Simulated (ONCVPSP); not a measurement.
**Configuration tests for indium (In) (ONCV)**

indium (In), optimised norm-conserving Vanderbilt (ONCV), made with ONCVPSP 4.0.1 (PBEsol, scalar-relativistic). Core [Kr], reference 4d10 5s2 5p1. Waves: 5s: rc 1.90 bohr, ncon 4, nbas 9, qcut 3.2 1/bohr, 3 projectors, debl 3.9 Ha; 5p: rc 3.15 bohr, ncon 5, nbas 9, qcut 2.8 1/bohr, 1 projector; 4d: rc 1.80 bohr, ncon 4, nbas 8, qcut 9 1/bohr, 2 projectors, debl 3.9 Ha. Local part: polynomial inside 1.75 bohr (lpopt 5, dvloc0 -1 Ha). Core correction: none.

Energies are relative to the spin-unpolarised reference configuration 4d10 5s2 5p1; without spin polarisation the order of configurations can differ from experiment. Not all tests gave a result: 1 of 4 tests not solved or not reliable.

| valence configuration | charge | ΔE all-electron (eV) | error AE − PS (meV) |
| --- | --- | --- | --- |
| 4d10 5s2 5p0 | +1 | 5.361 | -3.0 |
| 4d10 5s1 5p0 | +2 | 24.640 | -14 |
| 4d10 5s1 5p1 | +1 | 12.015 | +9.9 |

Levels in the configuration 4d10 5s1 5p0:

| level | all-electron (eV) | pseudo (eV) |
| --- | --- | --- |
| 4d | -36.535 | -36.477 |
| 5s | -23.684 | -23.688 |

Note: no bound ghost flagged; GHOST(+) flagged for p at 17.2 eV, s at 185.5 eV.

Timing: the ONCVPSP run behind this took 7.1 s of wall time on one thread (processor not recorded).
